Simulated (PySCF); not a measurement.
Job file and geometry (Å, from GFN2-xTB) of an NMR shielding run on SMILES CC#C[SiH2][Se]C1CC1, C6H10SeSi, GIAO PBE0/pcSseg-1 NMR shielding, non-relativistic, gas phase in PySCF; density fitting, a coarse starting grid and PySCF grid level 2 are the driver's defaults:

```
$ OMP_NUM_THREADS=1 python probes_run.py task.json out

{"job": {"kind": "nmr", "xc": "PBE0", "basis": "pcSseg-1"}, "charge": 0, "multiplicity": 1}
C      3.557463    -1.277121    -0.772128
C      2.641820    -0.236614    -0.368590
C      1.888294     0.647832    -0.043708
Si     0.674041     1.904295     0.537920
Se    -0.897963     0.846037     1.840162
C     -1.611461    -0.287063     0.428483
C     -3.033995    -0.737347     0.497639
C     -2.616309     0.266813    -0.530593
H      3.180232    -2.248108    -0.451636
H      3.667606    -1.278467    -1.856357
H      4.533004    -1.108990    -0.316662
H      1.289959     2.885052     1.424112
H     -0.012937     2.490539    -0.614303
H     -0.862813    -0.979102     0.060797
H     -3.638284    -0.387493     1.322269
H     -3.266751    -1.744021     0.182520
H     -2.556733    -0.037175    -1.565562
H     -2.943930     1.287250    -0.392686
```

Task: Write the output of this run.

Result: 
```
coarse grid: 69544 points
cycle   1  E = -2924.5932462970  dE = -6.238e-02  |g| = 7.746e-01  |ddm| = 4.219e+00
cycle   2  E = -2924.5908910521  dE =  2.355e-03  |g| = 5.762e-01  |ddm| = 1.078e+00
cycle   3  E = -2924.6442186115  dE = -5.333e-02  |g| = 2.022e-01  |ddm| = 6.770e-01
cycle   4  E = -2924.6522759899  dE = -8.057e-03  |g| = 9.519e-02  |ddm| = 2.167e-01
cycle   5  E = -2924.6544793348  dE = -2.203e-03  |g| = 2.002e-02  |ddm| = 8.442e-02
cycle   6  E = -2924.6545826949  dE = -1.034e-04  |g| = 5.359e-03  |ddm| = 2.372e-02
cycle   7  E = -2924.6545897771  dE = -7.082e-06  |g| = 1.308e-03  |ddm| = 6.079e-03
final grid: 145968 points
cycle   8  E = -2924.6545737457  dE =  2.775e-07  |g| = 1.745e-03  |ddm| = 4.186e-03
cycle   9  E = -2924.6545728144  dE =  9.313e-07  |g| = 2.588e-03  |ddm| = 3.837e-03
cycle  10  E = -2924.6545744490  dE = -1.635e-06  |g| = 3.736e-04  |ddm| = 2.321e-03
cycle  11  E = -2924.6545744841  dE = -3.507e-08  |g| = 7.075e-05  |ddm| = 3.242e-04
cycle  12  E = -2924.6545744853  dE = -1.170e-09  |g| = 1.289e-05  |ddm| = 6.696e-05
cycle  13  E = -2924.6545744853  dE = -3.047e-11  |g| = 1.826e-06  |ddm| = 1.388e-05
converged SCF energy = -2924.6545744853

GIAO shielding tensors (ppm)
atom      isotropic    diamagn.    paramagn.     s11        s22        s33       span
  0 C      180.815     251.189     -70.374    172.237    172.566    197.643     25.406
  1 C       71.420     274.412    -202.992    -25.923    -17.066    257.249    283.172
  2 C      104.459     260.514    -156.055     13.673     29.131    270.575    256.902
  3 Si     407.435     881.287    -473.852    361.725    414.092    446.488     84.762
  4 Se    1791.536    3002.209   -1210.673   1364.198   1705.854   2304.557    940.360
  5 C      172.030     244.347     -72.317    139.067    157.566    219.455     80.388
  6 C      177.799     257.576     -79.777    145.302    176.855    211.239     65.936
  7 C      175.089     253.329     -78.240    132.443    177.383    215.441     82.997
  8 H       29.563      31.421      -1.857     24.175     28.658     35.857     11.682
  9 H       29.585      28.067       1.517     24.533     27.780     36.440     11.907
 10 H       29.578      24.343       5.235     24.461     27.580     36.692     12.231
 11 H       26.740      28.387      -1.647     22.243     24.716     33.260     11.018
 12 H       26.481      30.557      -4.076     21.994     25.508     31.940      9.946
 13 H       29.596      33.975      -4.380     20.565     28.586     39.636     19.071
 14 H       31.011      32.180      -1.169     24.367     29.299     39.368     15.001
 15 H       30.802      31.613      -0.811     24.533     26.308     41.565     17.031
 16 H       30.760      32.250      -1.489     25.216     25.972     41.093     15.878
 17 H       31.227      32.074      -0.847     25.550     29.344     38.785     13.234
```

Relativistic effects, spin–orbit coupling among them, are left out; they matter for Se and for the light atoms bonded to it.

Size and cost of the density-fitted run: 217 basis functions, 85 s wall time on 1 thread of an Arm Neoverse N1, shared host; peak memory 0.91 GiB.
